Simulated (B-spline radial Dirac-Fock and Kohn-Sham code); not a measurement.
**Energy-loss ionisation edge N3 of Rf**

System: atomic rutherfordium in the configuration [Rn] 5f14 6d2 7s2 (predicted ground configuration). Method: the first Born approximation with generalised oscillator strengths from a Dirac-Hartree-Slater potential (longitudinal and transverse terms; continuum final states only, so no white lines or fine structure). Computed with an atomic code on a B-spline grid. The edge is taken at 1554.2 eV (orbital energy of the model).

The run's input, task.json:

```json
{"items": [{
  "Z": 104,
  "q": 0,
  "cfg": [[1, 0, 2], [2, 0, 2], [2, 1, 6], [3, 0, 2], [3, 1, 6], [3, 2, 10], [4, 0, 2], [4, 1, 6], [4, 2, 10], [4, 3, 14], [5, 0, 2], [5, 1, 6], [5, 2, 10], [5, 3, 14], [6, 0, 2], [6, 1, 6], [6, 2, 2], [7, 0, 2]],
  "A": 267,
  "rrms": 5.9532,
  "do": "eels",
  "beams": [[60, 10], [60, 100], [80, 20], [80, 100], [100, 10], [120, 5], [120, 10], [120, 20], [120, 50], [120, 100], [200, 5], [200, 20], [300, 50], [300, 100]]
}]}
```

Run with: `python xray2_run.py task.json out`

Generalised oscillator strength df/dE of the whole subshell in 10⁻³ per eV, against momentum transfer:

```tsv
q (1/a₀)	3 eV above	10 eV above	30 eV above	40 eV above
0.0400	1.10	1.07	1.06	1.04
0.0527	1.10	1.07	1.06	1.04
0.0695	1.10	1.07	1.06	1.04
0.0916	1.10	1.07	1.06	1.04
0.121	1.10	1.07	1.06	1.04
0.159	1.10	1.07	1.06	1.04
0.210	1.10	1.07	1.06	1.04
0.277	1.10	1.07	1.06	1.04
0.365	1.10	1.07	1.06	1.04
0.481	1.09	1.07	1.07	1.04
0.634	1.09	1.07	1.07	1.05
0.836	1.08	1.06	1.07	1.05
1.10	1.06	1.05	1.07	1.05
1.45	1.04	1.04	1.07	1.06
1.91	1.00	1.01	1.07	1.07
2.52	0.941	0.974	1.07	1.08
3.33	0.862	0.914	1.05	1.06
4.39	0.773	0.832	0.977	1.00
5.78	0.685	0.725	0.834	0.862
7.62	0.562	0.571	0.615	0.632
10.0	0.334	0.339	0.363	0.370
13.2	0.126	0.137	0.164	0.169
17.5	0.0464	0.0509	0.0612	0.0628
23.0	0.00660	0.00882	0.0133	0.0140
30.3	0.000832	0.00135	0.00242	0.00262
40.0	0.000342	0.000449	0.000686	0.000728
```

As q goes to zero the values tend to the optical oscillator strength. At 40 eV above the edge the largest value on this grid is at q = 2.52 per a₀; a free electron at rest would take up the loss of 1594 eV at q = 10.8 per a₀, where the Bethe ridge forms once the loss is well above the edge energy.
